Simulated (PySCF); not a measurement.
# `O=C[C@@H](B(O)O)[C@@H]1CS1`, C4H7BO3S

Molfile (atoms numbered from 1):
```
C4H7BO3S
     RDKit          3D

 16 16  0  0  0  0  0  0  0  0999 V2000
   -2.0305   -1.7846    1.1191 O   0  0  0  0  0  0  0  0  0  0  0  0
   -1.0010   -1.1771    1.0146 C   0  0  0  0  0  0  0  0  0  0  0  0
   -0.4224   -0.6865   -0.2774 C   0  0  1  0  0  0  0  0  0  0  0  0
   -0.9410    0.8573   -0.4712 B   0  0  0  0  0  0  0  0  0  0  0  0
   -1.5673    1.2779   -1.5842 O   0  0  0  0  0  0  0  0  0  0  0  0
   -0.7465    1.7163    0.5425 O   0  0  0  0  0  0  0  0  0  0  0  0
    1.0862   -0.7775   -0.2737 C   0  0  2  0  0  0  0  0  0  0  0  0
    1.9030    0.1427    0.5518 C   0  0  0  0  0  0  0  0  0  0  0  0
    2.0110    0.4610   -1.2173 S   0  0  0  0  0  0  0  0  0  0  0  0
   -0.4052   -0.8927    1.9022 H   0  0  0  0  0  0  0  0  0  0  0  0
   -0.8225   -1.3002   -1.0915 H   0  0  0  0  0  0  0  0  0  0  0  0
   -1.6905    0.6668   -2.3079 H   0  0  0  0  0  0  0  0  0  0  0  0
   -1.0591    2.6074    0.3758 H   0  0  0  0  0  0  0  0  0  0  0  0
    1.4734   -1.7831   -0.4119 H   0  0  0  0  0  0  0  0  0  0  0  0
    2.8131   -0.2299    1.0029 H   0  0  0  0  0  0  0  0  0  0  0  0
    1.3919    0.9113    1.1147 H   0  0  0  0  0  0  0  0  0  0  0  0
  1  2  2  0
  2  3  1  0
  3  4  1  0
  4  5  1  0
  4  6  1  0
  3  7  1  0
  7  8  1  0
  8  9  1  0
  9  7  1  0
  2 10  1  0
  3 11  1  6
  5 12  1  0
  6 13  1  0
  7 14  1  6
  8 15  1  0
  8 16  1  0
M  END
```

Method: GIAO B97-2/pcSseg-1 magnetisability, rotational g tensor and spin-rotation constants, non-relativistic, gas phase in PySCF 2.14.0. Geometry: GFN2-xTB.

Q: How diamagnetic is it, and how anisotropic?

A: Isotropic -1409 × 10⁻³⁰ J/T², or -84.8 × 10⁻⁶ cm³/mol; principal values -1655, -1336, -1235 × 10⁻³⁰ J/T², anisotropy 380 × 10⁻³⁰ J/T² (root of half the summed squared differences of the principal values). The susceptibility is in cgs units.

Q: Split it along the inertial axes a, b, c into diamagnetic and paramagnetic parts about the centre of mass, with the quadrupole moment.

A: 
```
axis  χ (10⁻⁶ cm³/mol)  diamagnetic (10⁻⁶ cm³/mol)  paramagnetic (10⁻⁶ cm³/mol)  summed x² of all electrons (Å²)  quadrupole Θ (D Å)
   a             -83.2                      -767.8                        684.7                            209.4              -20.33
   b             -93.0                     -1126.4                       1033.4                            124.9               +8.09
   c             -78.3                     -1418.6                       1340.2                             56.1              +12.24
```
Anisotropies 2χaa − χbb − χcc = +5.0 and 2χbb − χaa − χcc = -24.5 × 10⁻⁶ cm³/mol. Θ is traceless in Buckingham's convention.

Q: And the rotational g tensor?

A: 
```tsv
axis	rotational constant (GHz)	g	nuclear part	electronic part
a	1.7841	-0.0108	0.5631	-0.5738
b	1.1127	-0.0103	0.5298	-0.5402
c	0.8605	-0.0149	0.5269	-0.5418
```
Asymmetric top; isotopes 11B, 12C, 1H, 16O, 32S; no vibrational averaging.

Cost: the PySCF run behind this (16 atoms in its input) needed 78 s of wall time on one thread of Arm Neoverse N1, with a peak memory of 0.86 GiB. The host was shared, so the time is rough.
